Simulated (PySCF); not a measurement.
C2H10BN, charge -1, doublet, at the geometry of the source list (a state made from the parent by changing its charge; the spin is typed, not shown lowest) (in this run its highest filled SCF level lies above zero, so its values depend strongly on the basis, on diffuse functions most of all); PySCF with PBE0/STO-3G.

The PySCF input:
```python
from pyscf import gto, scf, dft

mol = gto.Mole()
mol.atom = '''
    B     1.25460000    0.28220000    0.81690000
    H     1.84900000   -0.72330000    1.06550000
    H     1.76290000    0.91750000   -0.05490000
    H     1.03460000    0.93010000    1.79660000
    C    -0.10710000   -1.14110000   -0.83750000
    N    -0.21740000   -0.18940000    0.25800000
    C    -1.03850000    0.95350000   -0.11320000
    H    -1.08970000   -1.47870000   -1.18160000
    H     0.41760000   -0.66330000   -1.66360000
    H     0.47850000   -1.99910000   -0.51580000
    H    -0.63880000   -0.65320000    1.05850000
    H    -2.04080000    0.64840000   -0.42920000
    H    -0.55050000    1.48220000   -0.93080000
    H    -1.11440000    1.63410000    0.73130000
'''
mol.basis = 'sto-3g'
mol.charge = -1
mol.spin = 1
mol.verbose = 4
mol.build()

mf = dft.UKS(mol)
mf.xc = 'pbe0'
mf.level_shift = 0.5
mf.max_cycle = 100
mf.kernel()
```

What the program printed (banner, timings and long lists left out):

```
PySCF version 2.14.0

[INPUT] verbose = 4
[INPUT] num. atoms = 14
[INPUT] num. electrons = 35
[INPUT] charge = -1
[INPUT] spin (= nelec alpha-beta = 2S) = 1
[INPUT] symmetry False subgroup None
[INPUT] Mole.unit = angstrom
[INPUT] Symbol           X                Y                Z      unit          X                Y                Z       unit  Magmom
[...]
nuclear repulsion = 136.792257595923
number of shells = 22
number of NR pGTOs = 90
number of NR cGTOs = 30
basis = sto-3g
ecp = {}

******** <class 'pyscf.dft.uks.UKS'> ********
method = UKS
initial guess = minao
damping factor = 0
level_shift factor = 0.5
DIIS = <class 'pyscf.scf.diis.CDIIS'>
diis_start_cycle = 1
diis_space = 8
diis_damp = 0
SCF conv_tol = 1e-09
SCF conv_tol_grad = None
SCF max_cycles = 100
direct_scf = True
direct_scf_tol = 1e-13
number electrons alpha = 18  beta = 17
XC library pyscf.dft.libxc version 7.1.2
    S. Lehtola, C. Steigemann, M. J. T. Oliveira, and M. A. L. Marques,  SoftwareX 7, 1–5 (2018)
XC functionals = pbe0
    C. Adamo and V. Barone,  J. Chem. Phys. 110, 6158 (1999)
    M. Ernzerhof and G. E. Scuseria,  J. Chem. Phys. 110, 5029 (1999)
radial grids:
    Treutler-Ahlrichs [JCP 102, 346 (1995); DOI:10.1063/1.469408] (M4) radial grids

becke partition: Becke, JCP 88, 2547 (1988); DOI:10.1063/1.454033
pruning grids: <function nwchem_prune>
grids dens level: 3
symmetrized grids: False
atomic radii adjust function: <function treutler_atomic_radii_adjust>
small_rho_cutoff = 0
Set gradient conv threshold to 3.16228e-05
tot grids = 154264
init E= -159.812019325026

cycle= 1 E= -159.202122870807  delta_E= 0.61  |g|= 0.248  |ddm|= 3.63
cycle= 2 E= -159.251643028714  delta_E= -0.0495  |g|= 0.0795  |ddm|= 0.576
cycle= 3 E= -159.259143867543  delta_E= -0.0075  |g|= 0.0384  |ddm|= 0.23
cycle= 4 E= -159.262135411864  delta_E= -0.00299  |g|= 0.0271  |ddm|= 0.159
cycle= 5 E= -159.264086165116  delta_E= -0.00195  |g|= 0.0213  |ddm|= 0.143
cycle= 6 E= -159.265546845925  delta_E= -0.00146  |g|= 0.0189  |ddm|= 0.138
cycle= 7 E= -159.266498155393  delta_E= -0.000951  |g|= 0.0167  |ddm|= 0.111
cycle= 8 E= -159.267199236495  delta_E= -0.000701  |g|= 0.0164  |ddm|= 0.104
cycle= 9 E= -159.26772727046  delta_E= -0.000528  |g|= 0.0152  |ddm|= 0.0928
cycle= 10 E= -159.268115747944  delta_E= -0.000388  |g|= 0.0137  |ddm|= 0.0804
cycle= 11 E= -159.268401234355  delta_E= -0.000285  |g|= 0.0117  |ddm|= 0.0681
cycle= 12 E= -159.268602052891  delta_E= -0.000201  |g|= 0.00999  |ddm|= 0.0571
[...]
cycle= 21 E= -159.269077371819  delta_E= -6.74e-06  |g|= 0.00187  |ddm|= 0.011
cycle= 22 E= -159.269081719298  delta_E= -4.35e-06  |g|= 0.00148  |ddm|= 0.00881
cycle= 23 E= -159.269084631441  delta_E= -2.91e-06  |g|= 0.0012  |ddm|= 0.00756
cycle= 24 E= -159.269086622344  delta_E= -1.99e-06  |g|= 0.000973  |ddm|= 0.00617
cycle= 25 E= -159.269088005309  delta_E= -1.38e-06  |g|= 0.000834  |ddm|= 0.00558
cycle= 26 E= -159.269088995359  delta_E= -9.9e-07  |g|= 0.000691  |ddm|= 0.00457
cycle= 27 E= -159.269089701784  delta_E= -7.06e-07  |g|= 0.000575  |ddm|= 0.00394
cycle= 28 E= -159.269090202095  delta_E= -5e-07  |g|= 0.000474  |ddm|= 0.00326
cycle= 29 E= -159.269090560212  delta_E= -3.58e-07  |g|= 0.000401  |ddm|= 0.00283
cycle= 30 E= -159.269090822176  delta_E= -2.62e-07  |g|= 0.000347  |ddm|= 0.00249
cycle= 31 E= -159.269091015226  delta_E= -1.93e-07  |g|= 0.000304  |ddm|= 0.00217
cycle= 32 E= -159.269091160097  delta_E= -1.45e-07  |g|= 0.000294  |ddm|= 0.00214
cycle= 33 E= -159.269091273596  delta_E= -1.13e-07  |g|= 0.000262  |ddm|= 0.00182
cycle= 34 E= -159.269091356951  delta_E= -8.34e-08  |g|= 0.000241  |ddm|= 0.00165
cycle= 35 E= -159.269091420027  delta_E= -6.31e-08  |g|= 0.000215  |ddm|= 0.00142
cycle= 36 E= -159.269091468161  delta_E= -4.81e-08  |g|= 0.000181  |ddm|= 0.00118
cycle= 37 E= -159.269091503194  delta_E= -3.5e-08  |g|= 0.000138  |ddm|= 0.000877
cycle= 38 E= -159.269091525103  delta_E= -2.19e-08  |g|= 0.000113  |ddm|= 0.000745
cycle= 39 E= -159.269091540042  delta_E= -1.49e-08  |g|= 9.57e-05  |ddm|= 0.000637
cycle= 40 E= -159.269091550554  delta_E= -1.05e-08  |g|= 8.25e-05  |ddm|= 0.000548
cycle= 41 E= -159.26909155822  delta_E= -7.67e-09  |g|= 7e-05  |ddm|= 0.000463
cycle= 42 E= -159.269091563687  delta_E= -5.47e-09  |g|= 5.77e-05  |ddm|= 0.000376
cycle= 43 E= -159.269091567499  delta_E= -3.81e-09  |g|= 4.65e-05  |ddm|= 0.000304
cycle= 44 E= -159.269091570034  delta_E= -2.54e-09  |g|= 4.13e-05  |ddm|= 0.000273
cycle= 45 E= -159.269091571913  delta_E= -1.88e-09  |g|= 3.55e-05  |ddm|= 0.00023
cycle= 46 E= -159.269091573217  delta_E= -1.3e-09  |g|= 3.32e-05  |ddm|= 0.000216
cycle= 47 E= -159.269091574243  delta_E= -1.03e-09  |g|= 2.86e-05  |ddm|= 0.000176
cycle= 48 E= -159.269091574977  delta_E= -7.34e-10  |g|= 2.46e-05  |ddm|= 0.00015
Extra cycle  E= -159.269091575964  delta_E= -9.87e-10  |g|= 2.23e-05  |ddm|= 0.000359
converged SCF energy = -159.269091575964  <S^2> = 0.75246899  2S+1 = 2.0024675
```
